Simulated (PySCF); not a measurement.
Spin–spin coupling constants

Geometry:
```csv
atom,x (Å),y (Å),z (Å)
C1,1.998,-1.274,-0.798
C2,1.230,-0.595,0.056
C3,0.358,0.561,-0.311
Se4,1.234,2.165,0.457
C5,-1.073,0.408,0.200
C6,-1.792,-0.780,-0.422
H7,2.036,-1.014,-1.860
H8,2.619,-2.110,-0.465
H9,1.221,-0.874,1.118
H10,0.359,0.691,-1.404
H11,0.051,3.033,0.323
H12,-1.047,0.313,1.299
H13,-1.631,1.334,-0.014
H14,-1.848,-0.685,-1.518
H15,-2.822,-0.859,-0.041
H16,-1.275,-1.726,-0.199
```

Method: B3LYP/pcJ-1 (pcSseg-1 on Se) (without the spin–dipole term)//PBE0-D3(BJ)/def2-SVP, PySCF 2.14; isolated molecule, single conformer, non-relativistic. Couplings are averaged over pairs made equivalent by symmetry, fast rotation or ring inversion, so a value needn't be that of the named pair in this geometry, while other rotamers aren't included; one pair stands for each set, and the list holds a selection of those of at least 1.5 Hz over up to four bonds.

Isotopes: ¹³C, ¹H.

```csv
pair,bonds,J (Hz)
"C1, C2",1,76.6
"C1, H7",1,?
"C1, H8",1,?
"C2, C3",1,45.6
"C2, H9",1,?
"C3, C5",1,35.9
"C3, H10",1,150.6
"C5, C6",1,36.1
"C5, H12",1,135.2
"C5, H13",1,134.9
"C6, H14",1,132.9
"C2, C5",2,?
"C2, H7",2,?
"C3, H9",2,4.9
"C3, H13",2,-4.5
"C6, H12",2,-2.9
"H7, H8",2,2.2
"H12, H13",2,-14.7
"C2, H12",3,3.9
"C3, H7",3,8.3
"C3, H14",3,?
"C5, H11",3,3.8
"C6, H10",3,?
"H8, H9",3,11.4
"H10, H12",3,?
"H10, H13",3,4.1
```

Estimate the withheld couplings, with signs.

Results:


- ¹J(C1,H7) = 165.5 Hz (bond length 1.095 Å, sp2 carbon)
- ¹J(C1,H8) = 169.4 Hz (bond length 1.093 Å, sp2 carbon)
- ¹J(C2,H9) = 162.9 Hz (bond length 1.098 Å, sp2 carbon)
- ²J(C2,C5) = -1.8 Hz (angle at C3 113°)
- ²J(C2,H7) = -1.9 Hz (angle at C1 121°)
- ³J(C3,H14) = 7.0 Hz (mean over equivalent pairs that range from 2.5 to 15.0 Hz in this conformer)
- ³J(C6,H10) = 2.6 Hz (dihedral angle 59°)
- ³J(H10,H12) = 13.4 Hz (dihedral angle 178°)

Relativistic effects of the heavier atoms present are left out.

Run time: the PySCF run behind this (16 atoms in its input) needed 75 s on one thread (processor not recorded).
